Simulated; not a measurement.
Reactions of `[CH3][W](=[S])(=[S])[Cl]`.

Calculated with an electronic-structure code (gas phase, PBE0-D4/def2-TZVP geometries, no zero-point term in ΔE). CCSD(T)/CBS adds triple-zeta CCSD(T) − MP2 to the extrapolated MP2 energy (def2 sets, frozen cores). This one scheme is used for every species. Functionals use def2-TZVPP. def2 core potentials past Kr. For W outer-core shells are correlated without core-valence functions, which leaves a few kJ/mol of doubt a bond. One conformer a species, not always the lowest.

| reaction | B2PLYP (kJ/mol) | MP2/CBS(def2) (kJ/mol) | CCSD(T)/CBS(def2) (kJ/mol) |
| --- | --- | --- | --- |
| `[CH3][W](=[S])(=[S])[Cl]` + `C[Si]Cl` → `[S]=[W](=[S])([Cl])[Cl]` + `C[Si]C` | 11 | 3 | 17 |
| `[CH3][W](=[S])(=[S])[Cl]` + `O[SiH](O)N[SiH](O)Cl` → `[CH3][W]([OH])(=[S])=[S]` + `O[SiH](O)N[SiH](Cl)Cl` | 47 | 59 | 43 |
| `[CH3][W](=[S])(=[S])[Cl]` + `CB(N)Cl` → `[CH3][W]([NH2])(=[S])=[S]` + `CB(Cl)Cl` | 90 | 97 | 83 |
| `[CH3][W](=[S])(=[S])[Cl]` + `N[SiH2]F` → `[NH2][W](=[S])(=[S])[Cl]` + `C[SiH2]F` | -27 | -23 | -25 |

Largest T1 diagnostic: 0.022, for `[CH3][W]([OH])(=[S])=[S]`.

Wall times of runs on species here: PBE0-D4/def2-TZVP vibrational analysis (11 runs), 43 s to 3.3 min each. They ran on 2 to 4 threads of various AMD EPYC, Arm Neoverse and Intel Xeon processors (where recorded). Some shared hosts; development build.
